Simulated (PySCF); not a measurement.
Species: Cu(AsMe3)(CN), `C[As](C)(C)->[Cu][C]#N`. The columns A, B, C and D hold Mulliken, IAO, Hirshfeld and ESP-fitted charges (e) of one PBE0/pcSseg-1 (pcSseg-2 on Cu) density (PySCF), in a shuffled order. Coordinates in Å (PBE0-D3(BJ)/def2-SVP); the density's dipole moment is (-0.12, -0.04, 11.67) D.

```csv
atom,x,y,z,A,B,C,D
Cu1,0.011,-0.016,-2.292,+0.119,+0.001,+0.460,+0.188
As2,-0.005,-0.010,0.011,+0.034,+0.682,+0.595,+0.310
C3,-1.741,-0.173,0.861,-0.380,-0.632,-0.617,-0.157
C4,1.003,-1.415,0.890,-0.380,-0.631,-0.617,-0.157
C5,0.708,1.580,0.862,-0.380,-0.603,-0.617,-0.157
H6,-1.639,-0.172,1.956,+0.145,+0.190,+0.153,+0.050
H7,-2.215,-1.110,0.537,+0.162,+0.179,+0.167,+0.055
H8,-2.378,0.666,0.549,+0.162,+0.181,+0.167,+0.055
H9,0.602,-2.393,0.589,+0.162,+0.181,+0.167,+0.055
H10,2.053,-1.358,0.573,+0.162,+0.180,+0.168,+0.055
H11,0.942,-1.311,1.983,+0.145,+0.188,+0.153,+0.050
H12,1.754,1.718,0.553,+0.162,+0.173,+0.167,+0.055
H13,0.130,2.456,0.535,+0.162,+0.173,+0.167,+0.055
H14,0.656,1.492,1.956,+0.145,+0.180,+0.153,+0.050
C15,0.032,-0.004,-4.166,-0.140,+0.001,-0.371,-0.206
N16,0.053,0.017,-5.331,-0.279,-0.444,-0.298,-0.297
```

Question: Which column most likely holds the ESP-fitted charges?

Answer: B. Σ q r misses the density's dipole by 0.02 D (B), 1.13 D (A), 1.69 D (D), 2.37 D (C). Charges fitted to the outside potential are the only set here that is tied to the molecule's multipoles.

Question: And the Hirshfeld charges?

Answer: D. The mean sizes are 0.122 e (D), 0.195 e (A), 0.289 e (B), 0.315 e (C), and Hirshfeld charges are commonly the smallest of these schemes.

As computed, A = Mulliken, B = ESP-fitted, C = IAO, D = Hirshfeld. Hydrogens on carbon: Mulliken +0.14 to +0.16, ESP-fitted +0.17 to +0.19, IAO +0.15 to +0.17, Hirshfeld +0.05 to +0.05 e.

The ESP scheme fits charges at the nuclei, held to the total charge, to the electrostatic potential on points at 1.4 to 2.0 times the van der Waals radii. The Mulliken scheme gives each basis function's population to the atom it is centred on and halves the overlap population of two atoms between them.

Geometry: PBE0-D3(BJ)/def2-SVP; no solvent, vibrations or thermal averaging. The calculation is non-relativistic, for arsenic too.

These values come from a run that also computed NMR shieldings. The run took 73 s wall (with the writing of density and orbital grids) on Arm Neoverse V2, one thread, no GPU (shared host), and the process peaked at 1.3 GiB of memory.
